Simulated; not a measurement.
Starting geometry of a relaxation: HfHCl3, start shape: square planar, trans Cl/Cl, Cl/H.

```xyz
5

Hf     0.0000    -0.1447     0.0000
Cl     2.8222    -0.1447     0.0000
Cl     0.0000     2.6775     0.0000
Cl    -2.8222    -0.1447     0.0000
H      0.0000    -2.2435     0.0000
```
Charge 0, spin multiplicity 1.

Method: PBE0/def2-TZVP with def2 ECPs, restricted.

After 7 energy evaluations the energy has fallen by 78.4 kcal/mol and the intended bonds are there, in a shape that is four-coordinate with largest angles of 180° and 168°, trans Cl/Cl, Cl/H. The end point (C2v): saddle of order 2, 606i, 43i cm⁻¹. The lowest imaginary mode moves mainly H5. The symmetry of the start probably held the run here.
Followed downhill from there, the structure relaxes by a further 52.7 kcal/mol and now the bonds are those of the previous point, in a shape that is tetrahedral (now against before: Cl–Hf 2.32 against 2.35/2.39 Å; H–Hf 1.83 against 1.88 Å; sorted bond angles differing by up to 75°). The end point (C3v): minimum.

Final distances Hf1–Cl2 2.320 Å, Hf1–Cl3 2.320 Å, Hf1–Cl4 2.320 Å, Hf1–H5 1.826 Å; angles at Hf1 105, 105, 105, 113, 113, 113°.

Spin–orbit coupling is left out, which matters for heavy atoms. Bonds are judged by distance (1.2 times the sum of covalent radii, 1.32 for bridging hydrogen, 1.5 where pieces are held stiffly; atoms across a flat four-ring of two O, N, S or halogen bridges, and doubly bridged s-block atoms, are not joined).
